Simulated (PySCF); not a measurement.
## A series of related compounds

GIAO PBE0/pcSseg-1 with x2c-TZVPall-2c (s decontracted) on the heavy atoms, X2C, PBE0-D3(BJ)/def2-SVP geometries, gas phase, PySCF. M is the heaviest atom of each compound, L the lightest kind of atom bonded to it; the spin change is spin–orbit less spin-free X2C; one conformer each, equivalent atoms averaged; a dash stands where the basis or a missing run makes a value unusable.

Known, with spin–orbit coupling:
```tsv
compound	M	σ(M), ppm	δ(M), ppm (reference)	L	σ(L), ppm	spin change at L, ppm	size of Vzz(M), au
cis-PdBr2(CNMe)2	Pd	937	-2780 (PdCl6(2-))	C	45.0	+16.0	0.66
```

Task: Fill in the table for: cis-Pd(CN)2(CNMe)2; trans-PdH2(CNMe)2.

Result: 
| compound | M | σ(M), ppm | δ(M), ppm (reference) | L | σ(L), ppm | spin change at L, ppm | size of Vzz(M), au |
| --- | --- | --- | --- | --- | --- | --- | --- |
| cis-Pd(CN)2(CNMe)2 | Pd | 1310 | -3153 (PdCl6(2-)) | C | 71.9 | +16.6 | 0.53 |
| trans-PdH2(CNMe)2 | Pd | 1814 | -3655 (PdCl6(2-)) | H | 33.01 | +1.38 | 1.82 |

Run times: 6 timed runs behind this (inputs of 15 to 17 atoms) took 2 to 20 min of wall time each (median 5.9 min), on one thread of various AMD EPYC and Arm Neoverse processors. The hosts were shared with other jobs, which can slow a run.
